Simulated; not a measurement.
Consider the ligand exchange at a Zn–N bond: `[CH3][Zn][N](C)C` + `[SiH3]S` → `[CH3][Zn][S][SiH3]` + dimethylamine.

Gas-phase electronic energies from the program, PBE0-D4/def2-TZVP geometries. CBS: MP2 limit from def2 TZ/QZ plus the TZ coupled-cluster correction, frozen cores. DFT in def2-TZVPP. Scalar relativity is left out up to krypton. Each species was taken in one conformer, which may not be the lowest.

```
     level  ΔE (kJ/mol)
r2SCANh-D4       -104.8
   ωB97M-V       -102.9
```

Task: What does CCSD(T)/CBS give? (Best estimate.)

Result: Computed: -103.7 kJ/mol. The listed levels differ from it by -1.1, 0.8 kJ/mol.

Largest T1 diagnostic among the species: 0.014.

At CCSD(T), def2-SVP lies +7.1 kJ/mol from the extrapolated value and def2-TZVPP +6.6 kJ/mol. From PBE to PBE0 (25 % exact exchange), in def2-TZVPP and without D4, ΔE moves by −8.5 kJ/mol. In def2-TZVPP, CCSD(T) changes the Hartree–Fock value by +24.5 kJ/mol (the triples alone add +2.2 kJ/mol) and MP2 by +24.7 kJ/mol.

Wall-clock times of runs on species here: PBE0-D4/def2-TZVP vibrational analysis (4 runs), 28 s to 2.3 min each. They ran on 2 to 4 threads of Intel Xeon Platinum 8488C (where recorded), plus one NVIDIA H100 GPU for one of the runs. Some shared hosts and GPUs; development build.
